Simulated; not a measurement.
Telling isomers of CH3F3Si apart by their spectra

These gas-phase data were calculated for one isomer of CH3F3Si at B3LYP-D3(BJ)/def2-SVP (harmonic, unscaled wavenumbers; equilibrium rotational constants with average atomic masses):

```
rotational constants            : 6.279, 2.619, 2.038 GHz
all wavenumbers above 1500 cm⁻¹ : 3078, 3022, 2313
dipole moment                   : 1.50 D (PBE0/def2-TZVPD)
```

Candidates:

(1) `C[Si](F)(F)F`, a singlet
(2) `FC[SiH](F)F`, a singlet

Q: Assign the data to one candidate and say why.

A: Candidate (2). The band at 2313 cm⁻¹ lies where the Si–H stretch is expected; (1) has no mode between 2000 and 2380 cm⁻¹.

The same quantities for all candidates:

```tsv
	rotational constants (GHz)	wavenumbers above 1500 cm⁻¹	dipole (D)	E above the lowest, B3LYP-D3(BJ)/def2-SVP (kcal/mol)
(1)	3.882, 3.589, 3.589	3142, 3142, 3046	2.63	0.0
(2)	6.279, 2.619, 2.038	3078, 3022, 2313	1.50	61.4
```

Harmonic stretches to hydrogen usually lie a few per cent above observed fundamentals. Each candidate is one conformer. Programs: an electronic-structure code.

Run times: 5 timed runs behind this (inputs of 8 atoms) took 6.9 to 58 s of wall time each (median 14 s), on one thread of Intel Xeon 6975P-C (Granite Rapids). The hosts were shared, so the times are rough. The program was a development build.
